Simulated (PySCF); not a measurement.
Ranking problems on computed properties.

All species are isolated and taken at one optimised geometry, non-relativistic unless stated; the electronic structure was computed with PySCF and density fitting.

The conformers computed, where there is a choice (atom-mapped SMILES and torsion angles):
- `[CH3:1][O:2][c:3]1[nH:4][c:5]([CH3:6])[cH:7][p:8]1`: C1–O2–C3–N4 180°
- `[CH3:1][C:2](=[O:3])[c:4]1[cH:5][n:6][cH:7][cH:8][p:9]1`: C1–C2–C4–C5 0°
- `[CH2:1]=[CH:2][C:3](=[O:4])[CH2:5][S:6](=[O:7])(=[O:8])[OH:9]`: C1–C2–C3–O4 170°, C2–C3–C5–S6 -113°, C3–C5–S6–O7 174°, H–O9–S6–C5 55°
- `[CH3:1][c:2]1[cH:3][p:4][c:5]([CH:6]=[O:7])[cH:8][n:9]1`: P4–C5–C6–O7 0°
- `[C-:1]#[N+:2][CH2:3][CH:4]=[CH2:5]`: N2–C3–C4–C5 123°
- `[CH2:1]=[CH:2][C@H:3]1[CH:4]=[N:5]1`: C1–C2–C3–C4 153°
- `[CH3:1][O:2][C:3]1=[CH:4][CH2:5][O:6][CH2:7][CH+:8]1`: C1–O2–C3–C4 7°
- `[F:1][C:2]([F:3])([F:4])[S:5][c:6]1[cH:7][cH:8][cH:9][o:10]1`: F1–C2–S5–C6 56°, C2–S5–C6–C7 -83°
- `[CH3:1][C:2](=[O:3])[O:4][SiH:5]1[NH:6][SiH2:7][NH:8]1`: C1–C2–O4–Si5 -179°, C2–O4–Si5–N6 171°
- `[CH2:1]=[C:2]1[CH+:3][CH2:4][C@H:5]([O:6][CH3:7])[O:8]1`: C4–C5–O6–C7 165°
- `[CH2:1]=[CH:2][PH:3](=[O:4])[CH:5]=[CH2:6]`: C1–C2–P3–O4 -1°, C2–P3–C5–C6 -127°
- `[CH3:1][O:2][C:3](=[O:4])[SiH:5]1[NH:6][SiH2:7][NH:8]1`: C1–O2–C3–O4 0°, O2–C3–Si5–N6 -49°

(1) Rank by dipole moment, highest first (CAM-B3LYP/def2-SVPD at GFN2-xTB geometries).
A. `CC(=O)c1cnccp1`
B. `[C-]#[N+]CC=C`
C. `C(#N)[C@H]1C[Si@@H](C1)C#C`
D. `C=C[C@H]1C=N1`
E. `COc1[nH]c(C)cp1`
F. `Cc1cpc(C=O)cn1`
G. `CC#C[SiH2]F`
H. `C=CC(=O)CS(=O)(=O)O`

(2) Give the two extremes of that set in atomic units.

(3) Rank by static isotropic polarisability, highest first (CAM-B3LYP/def2-SVPD at GFN2-xTB geometries).
A. `C=C[C@H]1C=N1`
B. `CC(=O)C1=PC=CN=C1`
C. `CC#C[SiH2]F`
D. `COC1=CCOC[CH+]1`
E. `CC(=O)O[SiH]1N[SiH2]N1`
F. `C#C[Si@H]1C[C@H](C#N)C1`
G. `FC(F)(F)SC1=CC=CO1`

(4) Rank by electronic spatial extent ⟨r²⟩ about the centre of nuclear charge, lowest first (CAM-B3LYP/def2-SVPD at GFN2-xTB geometries).
A. `[C-]#[N+]CC=C`
B. `CC(=O)c1cnccp1`
C. `C=C[C@H]1C=N1`
D. `CO[C@H]1C[CH+]C(O1)=C`
E. `CC#C[SiH2]F`
F. `C=C[PH](=O)C=C`
G. `N1[SiH2]N[SiH]1OC(=O)C`
H. `COc1[nH]c(C)cp1`

(5) Rank by lowest singlet excitation, highest first (TDDFT CAM-B3LYP/def2-SVPD at GFN2-xTB geometries).
A. `C=C[PH](=O)C=C`
B. `C=CC(=O)CS(=O)(=O)O`
C. `COc1[nH]c(C)cp1`
D. `CC(=O)c1cnccp1`
E. `C=C1[CH+]C[C@H](OC)O1`
F. `C=C[C@H]1C=N1`
G. `[C-]#[N+]CC=C`
H. `CC#C[SiH2]F`

(6) Rank by lowest triplet excitation (Tamm–Dancoff), highest first (TDA CAM-B3LYP/def2-SVPD at GFN2-xTB geometries).
A. `C=C[C@H]1C=N1`
B. `COC(=O)[SiH]1N[SiH2]N1`
C. `[N+](CC=C)#[C-]`
D. `C=C1[CH+]C[C@H](OC)O1`
E. `[CH+]1COCC=C1OC`
F. `CC(=O)c1cnccp1`

(7) Rank by HOMO–LUMO gap, highest first (CAM-B3LYP/def2-SVPD at GFN2-xTB geometries).
A. `C=C1[CH+]C[C@H](OC)O1`
B. `COc1[nH]c(C)cp1`
C. `C=C[C@H]1C=N1`
D. `CC#C[SiH2]F`
E. `CC(=O)c1cnccp1`

## Answers

(1) H (5.69 D), C (4.59 D), B (3.88 D), F (3.09 D), G (2.76 D), E (2.48 D), D (2.25 D), A (1.76 D).

(2) `CC(=O)c1cnccp1`: 0.69 au; `C=CC(=O)CS(=O)(=O)O`: 2.24 au.

(3) B (100.6 au), F (94.0 au), E (88.4 au), G (82.1 au), D (76.2 au), C (60.8 au), A (53.1 au).

(4) C (421 bohr²), A (464 bohr²), F (754 bohr²), E (802 bohr²), D (976 bohr²), H (1227 bohr²), B (1336 bohr²), G (1589 bohr²).

(5) G (7.67 eV), A (6.16 eV), H (5.75 eV), C (5.28 eV), F (4.62 eV), B (4.04 eV), D (3.62 eV), E (2.87 eV).

(6) C (4.53 eV), B (4.04 eV), A (3.81 eV), F (3.08 eV), E (1.32 eV), D (1.11 eV).

(7) D (9.83 eV), C (8.52 eV), B (7.96 eV), E (7.34 eV), A (5.44 eV).

Time and hardware: 14 timed runs behind this (TDDFT CAM-B3LYP/def2-SVPD; inputs of 10 to 17 atoms) took 10 s to 3.6 min of wall time each (median 82 s), on one thread of various Arm Neoverse and Intel Xeon processors (where recorded). Some hosts were shared with other jobs.
